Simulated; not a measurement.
Reactions of AsH₅OSi, SMILES `O[AsH][SiH3]`.

Program: an electronic-structure code. Geometries: PBE0-D4/def2-TZVP. ΔE: electronic, gas phase. CCSD(T)/CBS is the MP2 limit (def2-TZVPP, def2-QZVPP) plus CCSD(T) − MP2 in def2-TZVPP, frozen cores. DFT in def2-TZVPP. B3LYP here is the variant with VWN-RPA as its local correlation; programs differ in this. For As, Mg outer-core shells are correlated without core-valence functions, which leaves a few kJ/mol of doubt a bond. Scalar relativity is left out up to krypton. Each species was taken in one conformer, which may not be the lowest.

```
                                                                        reaction  B3LYP-D4 (kJ/mol)  ωB97M-V (kJ/mol)  CCSD(T)/CBS(def2) (kJ/mol)
              `O[AsH][SiH3]` + `CN[SiH](O)O` → `CN([SiH3])[SiH](O)O` + `O[AsH2]`                -24               -28                         -26
            `O[AsH][SiH3]` + `C[CH2][Mg][OH]` → `CC[AsH][SiH3]` + `[OH][Mg][OH]`               -148              -149                        -160
   `O[AsH][SiH3]` + `[NH2][Al]([OH])[F]` → `[NH2][Al]([F])[O][SiH3]` + `O[AsH2]`                -90               -90                         -89
   `O[AsH][SiH3]` + `[OH][Al]([SH])[SH]` → `[SiH3][O][Al]([SH])[SH]` + `O[AsH2]`                -88               -88                         -87
                          `O[AsH][SiH3]` + `CC(F)S` → `CC(F)S[SiH3]` + `O[AsH2]`                -26               -28                         -28
               `O[AsH][SiH3]` + `C[S][Mg][OH]` → `C[S][Mg][O][SiH3]` + `O[AsH2]`                -96               -97                        -100
`O[AsH][SiH3]` + `N[SiH2][SiH](N)Cl` → `[SiH3][AsH2]` + `N[Si@H](Cl)[Si@@H](N)O`               -147              -152                        -154
                   `O[AsH][SiH3]` + `C=CC(C)(C)C` → `C[SiH2][AsH]O` + `C=CC(C)C`                -41               -39                         -36
                      `O[AsH][SiH3]` + `N[SiH2]S` → `[SiH3]N[SiH2]S` + `O[AsH2]`                -33               -36                         -35
```

Largest T1 diagnostic: 0.012, for `O[AsH][SiH3]`.

Wall-clock times of runs on species here (5 to 18 atoms): PBE0-D4/def2-TZVPP single point (23 runs), 0.6 to 14 s each on 2 to 4 threads, plus one NVIDIA H100 GPU for 3 of the runs; PBE0-D4/def2-TZVP vibrational analysis (15 runs), 14 s to 4.3 min each on 2 to 4 threads, plus one NVIDIA H100 GPU for one of the runs. They ran on various AMD EPYC, Arm Neoverse and Intel Xeon processors (where recorded). Some hosts and some GPUs were shared, and the program was a development build.
